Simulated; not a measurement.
```yaml
crystal:
  periodic: [false, false, false]
  atoms:
    - {symbol: O, position_ang: [-0.834020, -0.903574, 1.077341]}
    - {symbol: H, position_ang: [-1.724701, -0.810653, 0.674706]}
    - {symbol: C, position_ang: [-1.542968, 4.239526, 2.179808]}
    - {symbol: C, position_ang: [-0.959385, 4.331032, 0.906262]}
    - {symbol: C, position_ang: [-0.484924, 3.170779, 0.268607]}
    - {symbol: C, position_ang: [-0.600290, 1.934489, 0.914524]}
    - {symbol: I, position_ang: [0.365578, 0.266400, -0.254001]}
    - {symbol: C, position_ang: [0.848348, -1.779971, -1.061541]}
    - {symbol: C, position_ang: [1.613092, -1.700437, -2.230656]}
    - {symbol: C, position_ang: [2.045716, -2.883554, -2.855593]}
    - {symbol: C, position_ang: [1.706298, -4.128922, -2.303232]}
    - {symbol: C, position_ang: [0.937900, -4.191060, -1.129296]}
    - {symbol: C, position_ang: [0.501627, -3.012494, -0.497309]}
    - {symbol: C, position_ang: [-1.180609, 1.826174, 2.184205]}
    - {symbol: C, position_ang: [-1.651048, 2.991581, 2.815334]}
    - {symbol: H, position_ang: [-1.917011, 5.146403, 2.679004]}
    - {symbol: H, position_ang: [-0.876545, 5.306579, 0.401883]}
    - {symbol: H, position_ang: [-0.027762, 3.243869, -0.734893]}
    - {symbol: H, position_ang: [1.878983, -0.720446, -2.668026]}
    - {symbol: H, position_ang: [2.646141, -2.828915, -3.777208]}
    - {symbol: H, position_ang: [2.042774, -5.056229, -2.791528]}
    - {symbol: H, position_ang: [0.674351, -5.168667, -0.695349]}
    - {symbol: H, position_ang: [-0.099336, -3.032052, 0.421111]}
    - {symbol: H, position_ang: [-1.256521, 0.838997, 2.659611]}
    - {symbol: H, position_ang: [-2.105678, 2.921166, 3.816226]}
basis:
  gaussian: {orbitals: def2-TZVP}
magnetization: {spin_polarized: true, initial_magnetization: 2}
hamiltonian: {xc: pbe0, dispersion: d4}
scf: {omitted_lower_state_checks: [starts]}
output: {orbitals: {seedname: orbitals}}
```

```sh
$ dft run in.yaml --threads 4 --pin off --events-out ev --progress --plain --max-ram 6963MiB
```

**Question.** Does this run fit into the memory that it is given?

**Answer.** No. It has 519 basis functions, and the program plans for 8 GiB where 7 GiB are given.

Cost: the PBE0-D4/def2-TZVP single point behind this (25 atoms in its input) lasted 13 s of wall time on 4 threads of Arm Neoverse V2. The host was shared, so the time is rough. The program was a development build.
